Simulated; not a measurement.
Reactions of CHClFNO2Zr (`O=C=[N][Zr]([OH])([F])[Cl]`).

Gas-phase electronic energies from the program, PBE0-D4/def2-TZVP geometries. CBS: MP2 limit from def2 TZ/QZ plus the TZ coupled-cluster correction, frozen cores. This one scheme is used for every species. DFT in def2-TZVPP. def2 core potentials past Kr. For Se, Zr outer-core shells are correlated without core-valence functions, which leaves a few kJ/mol of doubt a bond. Scalar relativity is left out up to krypton. Each species was taken in one conformer, which may not be the lowest.

| reaction | PBE-D4 (eV) | PBE0-D4 (eV) |
| --- | --- | --- |
| `O=C=[N][Zr]([OH])([F])[Cl]` + H₂S → `[OH][Zr]([F])([SH])[Cl]` + `N=C=O` | 0.31 | 0.36 |
| `O=C=[N][Zr]([OH])([F])[Cl]` + CH₃NH₂ → `C[NH][Zr]([OH])([F])[Cl]` + `N=C=O` | 0.57 | 0.64 |
| `O=C=[N][Zr]([OH])([F])[Cl]` + H₂Se → `[OH][Zr]([F])([Cl])[SeH]` + `N=C=O` | 0.25 | 0.28 |
| `O=C=[N][Zr]([OH])([F])[Cl]` + acetylene → `C#[C][Zr]([OH])([F])[Cl]` + `N=C=O` | 1.01 | 1.06 |
| `O=C=[N][Zr]([OH])([F])[Cl]` + ethanol → `CC[O][Zr]([OH])([F])[Cl]` + `N=C=O` | -0.18 | -0.14 |

Task: Give the CCSD(T)/CBS values in the same order. (Estimate.)

Result: The calculation gave: 0.41, 0.65, 0.31, 1.10, -0.16 eV.

Largest T1 diagnostic: 0.018, for `N=C=O`.

Wall-clock times of runs on species here: PBE0-D4/def2-TZVP vibrational analysis (10 runs), 2.9 s to 2.4 min each. They ran on 2 to 4 threads of AMD EPYC 7R13 or Arm Neoverse V1 (where recorded), plus one NVIDIA H100 GPU for 3 of the runs. Some shared hosts and GPUs; development build.
